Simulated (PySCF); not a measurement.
Zr(C5H4Me)F3, C6H7F3Zr (singlet state).
Cartesian coordinates in Å at the PBE0-D3(BJ)/def2-SVP level; atoms count from 1:
```xyz
17
C6H7F3Zr angstrom
Zr    -0.2282   -0.4817   -1.5678
C      0.3287    0.5239    0.6753
C      1.2212    1.7222    0.7419
C     -1.0869    0.5261    0.5646
C     -1.5409   -0.8158    0.5408
C     -0.4083   -1.6596    0.6411
C      0.7403   -0.8359    0.7216
H      2.1970    1.5223    0.2765
H      1.4045    2.0074    1.7904
H      0.7705    2.5889    0.2374
H     -1.7139    1.4140    0.4834
H     -2.5757   -1.1435    0.4397
H     -0.4205   -2.7494    0.6292
H      1.7733   -1.1794    0.7811
F      1.6017   -0.4708   -2.1406
F     -1.0473    1.0479   -2.3838
F     -1.0440   -2.0172   -2.3705
```

ESP-fitted charges (e) from the PBE0/pcSseg-1 (def2-TZVP on Zr) density (PySCF), one withheld:

| atom | bonded to | charge |
| --- | --- | --- |
| Zr1 | C2 C4 C5 C6 C7 F15 F16 F17 | +1.4617 |
| C2 | Zr1 C3 C4 C7 | +0.2159 |
| C3 | C2 H8 H9 H10 | ? |
| C4 | Zr1 C2 C5 H11 | -0.2654 |
| C5 | Zr1 C4 C6 H12 | -0.1859 |
| C6 | Zr1 C5 C7 H13 | -0.1770 |
| C7 | Zr1 C2 C6 H14 | -0.2709 |
| H8 | C3 | +0.1215 |
| H9 | C3 | +0.1450 |
| H10 | C3 | +0.1200 |
| H11 | C4 | +0.1527 |
| H12 | C5 | +0.1488 |
| H13 | C6 | +0.1475 |
| H14 | C7 | +0.1545 |
| F15 | Zr1 | -0.4432 |
| F16 | Zr1 | -0.4459 |
| F17 | Zr1 | -0.4515 |

Problem. What is the charge on C3?

Solution. The charges add up to the total charge, 0. The others sum to +0.4278, which leaves -0.4278 e for C3 (carbon bonded to C and 3 H).

Problem. Add each hydrogen's charge to the atom that carries it.

Solution. C3 -0.0413, C4 -0.1127, C5 -0.0371, C6 -0.0295, C7 -0.1164. Atoms without hydrogen keep their charges.

Problem. Across which bond do the charges differ most?

Solution. Zr1–F17: +1.4617 on Zr1 against -0.4515 on F17, a difference of 1.9132 e. The lower charge is on the more electronegative element of the two (Pauling values: F 3.98, Zr 1.33).

Problem. Take the bonds between elements whose Pauling electronegativities differ by more than 0.25. In how many does the more electronegative atom carry the lower charge?

Solution. In 15 of 15.

Problem. How much positive and how much negative charge does this set hold in all?

Solution. +2.6676 e on 9 atoms and -2.6676 e on 8.

The ESP scheme fits charges at the nuclei, held to the total charge, to the electrostatic potential on points at 1.4 to 2.0 times the van der Waals radii. Isolated species at its PBE0-D3(BJ)/def2-SVP geometry, gas phase. Atoms past krypton carry effective core potentials; spin–orbit coupling is left out.

These values come from a run that also computed NMR shieldings. Time: 2.0 min (grids of density and orbitals included); peak memory 1.4 GiB. Hardware: Arm Neoverse N1, one thread, on a shared host.
